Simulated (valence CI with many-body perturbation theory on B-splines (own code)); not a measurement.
# Sensitivity of CI+MBPT for Ds XCVII

Computed by configuration interaction combined with many-body perturbation theory (CI+MBPT): four valence electrons over a frozen Dirac-Fock core [Ne], radial functions for each j: 6 s, 6 p, 5 d, 3 f, 1 g, with the one-electron correlation potential Σ1, the two-electron term Σ2, the three-electron term Σ3, Breit, model QED; selected CI, second order for the rest, scaled by the run's own slope (own B-spline code, finite nucleus).

No measured spectrum was set against this ion. As an estimate, large intervals hold to a few tenths of a per cent, small ones and those within an open d or f shell to about a per cent.

The reference run has the lowest level (3s^2 3p1/2^2) J=0 and an ionisation energy of 18378.8 eV. Its largest variational space holds 9999 state functions.

Levels are named by their leading jj configuration (3d3/2^4 stands for four electrons in 3d with j = 3/2), which in mixed levels can hold well under half, so a name can repeat and another be missing.

Changed runs:
A. three-electron term on → off; Breit term on → off; QED terms on → off
B. scale of Σ1 1 → 0.8
C. shift of the energy in Σ1 (hartree) 0 → -83.333
D. start configuration 3s2 3p2 → 3s2 4p2 (bad on purpose)

Excitation energies of the reference run in Ry, and shifts in cm⁻¹:

```tsv
Level	Reference	A	B	C
(3s^2 3p1/2 3p3/2) J=1	197.63	+251948	-1132	-358
(3s^2 3p1/2 3p3/2) J=2	198.57	+267243	-1130	-358
(3s 3p1/2^2 3p3/2) J=2	221.56	+245821	-341	-156
(3s 3p1/2^2 3p3/2) J=1	224.06	+251037	-372	-192
(3s^2 3p1/2 3d3/2) J=2	224.42	+318376	-446	-275
(3s^2 3p1/2 3d3/2) J=1	231.24	+284770	-419	-241
(3s 3p1/2^2 3d3/2) J=1	249.02	+276369	+345	-73
(3s 3p1/2^2 3d3/2) J=2	250.03	+289727	+344	-73
(3s^2 3p1/2 3d5/2) J=2	263.84	+366598	-1139	-408
(3s^2 3p1/2 3d5/2) J=3	264.20	+391433	-1143	-409
(3s 3p1/2^2 3d5/2) J=3	287.87	+363274	-344	-201
(3s 3p1/2^2 3d5/2) J=2	289.77	+351515	-344	-201
Ionisation energy (eV)	18378.8	+56.5	-0.34	-0.12
```

Run D: It gave no result: the start configuration must fill the lowest shells above the core. The program said: "4p is not the lowest shell of its kind above the core".

Time and hardware: 4 of the runs behind this took 19 to 20 s of wall time each, on one thread of Arm Neoverse N1. The hosts were shared with other jobs, which can slow a run.
